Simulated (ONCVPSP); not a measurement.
Building the ONCV potential for Mo (Z = 42) (LDA (Perdew-Zunger), scalar-relativistic).

- Element: molybdenum
- Generator: ONCVPSP 4.0.1
- Type: optimised norm-conserving Vanderbilt (ONCV)
- Functional: LDA (Perdew-Zunger)
- Relativity: scalar-relativistic
- Frozen core: [Ar] 3d10
- Valence charge: 14
- Reference configuration: 4s2 4p6 4d4 5s2
- Partial waves: 4s+5s: rc 1.45 bohr, ncon 4, nbas 9, qcut 9.2 1/bohr, 2 projectors; 4p: rc 1.60 bohr, ncon 3, nbas 6, qcut 8 1/bohr, 2 projectors, debl 0.4 Ha; 4d: rc 2.05 bohr, ncon 4, nbas 9, qcut 6.6 1/bohr, local
- Local potential: the d channel
- Core correction: Teter function, fcfact 4.75, rcfact 1.55

All-electron outer shells of the reference configuration (LDA (Perdew-Zunger), scalar-relativistic, ld1.x):

```json
{"shell": "3d", "level (eV)": "-224.24", "outermost node (bohr)": "–", "outermost maximum (bohr)": "0.32"}
{"shell": "4s", "level (eV)": "-67.11", "outermost node (bohr)": "0.51", "outermost maximum (bohr)": "0.99"}
{"shell": "4p", "level (eV)": "-41.15", "outermost node (bohr)": "0.52", "outermost maximum (bohr)": "1.06"}
{"shell": "4d", "level (eV)": "-5.80", "outermost node (bohr)": "0.53", "outermost maximum (bohr)": "1.37"}
{"shell": "5s", "level (eV)": "-5.08", "outermost node (bohr)": "1.33", "outermost maximum (bohr)": "2.82"}
```

(1) Does the generator finish with these settings?

Results:

(1) No. ONCVPSP 4.0.1 stopped with "test_data: rc < rc(lloc) for l = 0. Not allowed.": the input breaks a rule of the program: no channel may have a smaller radius than the local channel.

The ONCVPSP run behind this lasted 0.01 s of wall time on one thread (processor not recorded).
